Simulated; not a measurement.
Input:

Input:
```yaml
crystal:
  periodic: [false, false, false]
  atoms:
    - {symbol: Sn, position_ang: [-0.00000000, -0.00000000, -0.53882161]}
    - {symbol: S, position_ang: [0.00000000, 0.00000000, 1.68381755]}
basis:
  gaussian:
    orbitals: def2-TZVPD
hamiltonian:
  xc: {name: B3LYP}
total_charge: -1
magnetization: {spin_polarized: true, initial_magnetization: 1}
```

Which total energy does the run end on?

-612.67211 Eh (B3LYP/def2-TZVPD). The basis has 102 functions.

This state (charge -1, doublet) is run at the relaxed geometry of the species with charge 0 and multiplicity 1.
